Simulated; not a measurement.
Reactions of CH6GeSe (`C[Se][GeH3]`).

Calculated with an electronic-structure code (gas phase, PBE0-D4/def2-TZVP geometries, no zero-point term in ΔE). CBS: MP2 limit from def2 TZ/QZ plus the TZ coupled-cluster correction, frozen cores. This one scheme is used for every species. For As, Br, Ge, Se outer-core shells are correlated without core-valence functions, which leaves a few kJ/mol of doubt a bond. Scalar relativity is left out up to krypton. Each species was taken in one conformer, which may not be the lowest.

```json
{"reaction": "`C[Se][GeH3]` + `NCS` → `SC[NH][GeH3]` + `C[SeH]`", "MP2/CBS(def2) (kcal/mol)": "11.2"}
{"reaction": "`C[Se][GeH3]` + `CCN` → `CC[NH][GeH3]` + `C[SeH]`", "MP2/CBS(def2) (kcal/mol)": "14.0"}
{"reaction": "`C[Se][GeH3]` + `CC(=O)O` → `CC(=O)[O][GeH3]` + `C[SeH]`", "MP2/CBS(def2) (kcal/mol)": "6.7"}
{"reaction": "`C[Se][GeH3]` + `C[Se][SiH3]` → `C[Se][SiH2][Se]C` + GeH₄", "MP2/CBS(def2) (kcal/mol)": "-4.0"}
{"reaction": "`C[Se][GeH3]` + `C[SiH2]C(O)F` → `C[Se]C(O)F` + `C[SiH2][GeH3]`", "MP2/CBS(def2) (kcal/mol)": "15.0"}
{"reaction": "`C[Se][GeH3]` + `CB(S)Br` → `CSB(C)Br` + `[GeH3][SeH]`", "MP2/CBS(def2) (kcal/mol)": "-1.2"}
{"reaction": "`C[Se][GeH3]` + `[AsH3]` → `C[Se][AsH2]` + GeH₄", "MP2/CBS(def2) (kcal/mol)": "5.1"}
{"reaction": "`C[Se][GeH3]` + `CO[SiH2]S[SiH2]OC` → `CO[SiH2][S][GeH3]` + `CO[SiH2][Se]C`", "MP2/CBS(def2) (kcal/mol)": "1.2"}
{"reaction": "`C[Se][GeH3]` + `[OH][GeH3]` → `[GeH3][O][GeH3]` + `C[SeH]`", "MP2/CBS(def2) (kcal/mol)": "7.0"}
{"reaction": "`C[Se][GeH3]` + `[OH][AlH2]` → `C[Se][AlH][OH]` + GeH₄", "MP2/CBS(def2) (kcal/mol)": "-15.4"}
```

Give the CCSD(T)/CBS values in the same order. (An estimate is asked.)

The calculation gave: 10.8, 13.6, 5.8, -3.4, 14.1, -1.2, 5.2, 1.3, 6.2, -15.6 kcal/mol.

Largest T1 diagnostic: 0.015, for `CC(=O)O`.

Wall-clock times of runs on species here (4 to 17 atoms): PBE0-D4/def2-TZVP relaxation (26 runs), 1.4 s to 2.8 min each on 2 to 4 threads, plus one NVIDIA H100 GPU for 6 of the runs; PBE0-D4/def2-TZVP vibrational analysis (17 runs), 4.7 s to 4 min each on 2 to 4 threads, plus one NVIDIA H100 GPU for 2 of the runs. They ran on various AMD EPYC, Arm Neoverse and Intel Xeon processors (where recorded). Some hosts and some GPUs were shared, and the program was a development build.
